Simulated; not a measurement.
Reactions of CH$_{6}$GeTe, SMILES `[GeH3][CH2][TeH]`.

Calculated with an electronic-structure code (gas phase, PBE0-D4/def2-TZVP geometries, no zero-point term in ΔE). CBS: MP2 limit from def2 TZ/QZ plus the TZ coupled-cluster correction, frozen cores. This one scheme is used for every species, atoms too. Functionals use def2-TZVPP. B3LYP here is the variant with VWN-RPA as its local correlation; programs differ in this. No spin–orbit coupling; open shells (•) take unrestricted orbitals. Spin–orbit coupling would lower the free atoms: a little for C; clearly for Ge; strongly for Te. Elements past krypton have def2 core potentials. For Br, Ge, Te outer-core shells are correlated without core-valence functions, so the limit isn't a true one: a few kJ/mol of doubt a bond, and 10 to 20 or more in all where bonds break to atoms. Scalar relativity is left out up to krypton. One conformer a species, not always the lowest.

```tsv
reaction	B3LYP-D4 (kJ/mol)	ωB97X-V (kJ/mol)	HF/CBS(def2) (kJ/mol)	CCSD(T)/CBS(def2) (kJ/mol)
`[GeH3][CH2][TeH]` + PH₃ → `P[TeH]` + `[CH3][GeH3]`	-75	-70	-76	-67
`[GeH3][CH2][TeH]` + `CC=N` → `C/C=N\C[TeH]` + GeH₄	37	44	55	50
`[GeH3][CH2][TeH]` + `CBr` → `[GeH3][CH2]CBr` + H₂Te	-1	-3	-1	4
`[GeH3][CH2][TeH]` + `BS` → `BS[CH2][GeH3]` + H₂Te	8	8	14	15
`[GeH3][CH2][TeH]` + `BN(C=C)[SiH2][SiH3]` → `B[N]([GeH3])C=C` + `[SiH3][SiH2]C[TeH]`	13	12	19	11
`[GeH3][CH2][TeH]` → `[CH2]` (triplet) + `[GeH3][TeH]`	349	369	201	367
`[GeH3][CH2][TeH]` + `NC#CN` → `NC#C[TeH]` + `N[CH2][GeH3]`	11	9	7	7
`[GeH3][CH2][TeH]` + H₂ → H₂Te + `[CH3][GeH3]`	-62	-65	-88	-53
`[GeH3][CH2][TeH]` + `CCBCC` → `CC[BH][GeH3]` + `CCC[TeH]`	31	33	39	32
`[GeH3][CH2][TeH]` → C• + Ge• + 6 H• + Te•	2577	2599	1858	2613
```

Largest T1 diagnostic: 0.015, for `BS`.

Wall-clock times of runs on species here (2 to 16 atoms): PBE0-D4/def2-TZVPP single point (24 runs), 0.05 to 21 s each on 2 to 4 threads, plus one NVIDIA H100 GPU for 2 of the runs; PBE0-D4/def2-TZVP vibrational analysis (16 runs), 0.15 s to 6.5 min each on 2 to 4 threads, plus one NVIDIA H100 GPU for one of the runs. They ran on various AMD EPYC, Arm Neoverse and Intel Xeon processors (where recorded). Some hosts and some GPUs were shared, so the times are rough. The program was a development build.
